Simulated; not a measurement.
Polarisability of neutral nobelium, [Rn] 5f14 7s2, at imaginary frequency. All-electron calculation, scalar-relativistic Kohn-Sham, LDA (Slater exchange, Perdew-Wang correlation), spin-polarised, spherical densities, finite nucleus; Fermi nuclear charge, rms radius 5.9 fm (estimated from 0.836 A^(1/3) + 0.57 fm). Program: a radial shooting solver on a logarithmic mesh with Libxc functionals. Response by self-consistent Sternheimer equations with the Hartree and adiabatic LDA kernel, the relativistic mass of each level held fixed and spin-orbit coupling left out.

w (hartree)  alpha1(iw) (bohr^3)  alpha2(iw) (bohr^5)
0.00266                    101.3                 1919
0.0143                     100.5                 1905
0.0360                     96.04                 1828
0.0697                     84.31                 1618
0.118                      65.20                 1260
0.186                      44.72                855.0
0.280                      28.62                523.1
0.413                      18.05                300.3
0.605                      11.58                165.6
0.892                      7.556                88.21
1.35                       4.839                44.98
2.12                       2.875                21.27
3.59                       1.472                8.717
6.94                      0.5691                2.728
17.5                      0.1265               0.4904

Static values: alpha1 = 101.3 bohr^3 (15.02 angstrom^3; uncoupled 175.0), alpha2 = 1920 bohr^5, alpha3 = 39820 bohr^7. C6 = 1337, C8 = 124000, triple-dipole C9 = 94900 atomic units. One-pole (London) frequency 4 C6 / (3 alpha1^2) = 0.174 hartree, against 0.159 for minus the highest occupied eigenvalue. Recommended static value: 110 bohr^3 (Schwerdtfeger and Nagle, 2023 table).

Cost: the calculation behind this took 4.6 s on one thread (processor not recorded).
